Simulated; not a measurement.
Reactions of C3H8AlCl, SMILES `C[CH]([AlH2])CCl`.

Computed with an electronic-structure code on PBE0-D4/def2-TZVP structures; ΔE is electronic, products minus reactants. CCSD(T)/CBS is the MP2 limit (def2-TZVPP, def2-QZVPP) plus CCSD(T) − MP2 in def2-TZVPP, frozen cores. This one scheme is used for every species. Double bonds are as drawn, so ΔE can hold a change between cis and trans. DFT in def2-TZVPP. For Br outer-core shells are correlated without core-valence functions, which leaves a few kJ/mol of doubt a bond. Scalar relativity is left out up to krypton. Each species was taken in one conformer, which may not be the lowest. Close contacts that the SMILES don't draw, and that count in the energies: S···Al 2.54 Å in `[AlH2][O]CS`; F···Al 2.07 Å in `C[CH]([AlH2])[SiH2]F`.

```csv
reaction,HF/CBS(def2) (eV),CCSD/CBS(def2) (eV),ωB97M-V (eV),MP2/CBS(def2) (eV),CCSD(T)/CBS(def2) (eV)
`C[CH]([AlH2])CCl` + `N=C=O` → `O=C=[N][AlH2]` + `CCCCl`,-2.09,-1.81,-1.74,-1.78,-1.76
`C[CH]([AlH2])CCl` + SiH₄ → `CC([SiH3])CCl` + `[AlH3]`,-0.04,-0.04,-0.03,-0.04,-0.03
`C[CH]([AlH2])CCl` + `[SiH3]Br` → `ClC[SiH2]Br` + `C[CH2][AlH2]`,-0.27,-0.28,-0.28,-0.27,-0.26
`C[CH]([AlH2])CCl` + `OCS` → `[AlH2][O]CS` + `CCCCl`,-1.95,-1.90,-1.92,-1.94,-1.92
`C[CH]([AlH2])CCl` + `NCS` → `NC[S][AlH2]` + `CCCCl`,-1.50,-1.42,-1.39,-1.44,-1.42
`C[CH]([AlH2])CCl` + `CCCN` → `C[CH]([AlH2])CN` + `CCCCl`,0.07,0.05,0.05,0.05,0.05
`C[CH]([AlH2])CCl` + `C/C=C/S` → `C/C=C\[S][AlH2]` + `CCCCl`,-1.31,-1.39,-1.42,-1.50,-1.42
`C[CH]([AlH2])CCl` + `[F][ZnH]` → `[F][Zn][CH2]Cl` + `C[CH2][AlH2]`,-0.10,-0.10,-0.04,-0.09,-0.08
`C[CH]([AlH2])CCl` + `F[SiH3]` → `C[CH]([AlH2])[SiH2]F` + `CCl`,-0.56,-0.68,-0.75,-0.68,-0.69
```

Largest T1 diagnostic: 0.018, for `N=C=O`.

Wall-clock times of runs on species here (3 to 15 atoms): PBE0-D4/def2-TZVPP single point (23 runs), 0.35 to 4.5 s each on 2 to 4 threads; CCSD(T)/def2-TZVPP single point (21 runs), 0.85 s to 14 min each on 2 to 4 threads, plus one NVIDIA H100 GPU for one of the runs. They ran on various AMD EPYC, Arm Neoverse and Intel Xeon processors (where recorded). Some hosts and some GPUs were shared, so the times are rough. The program was a development build.
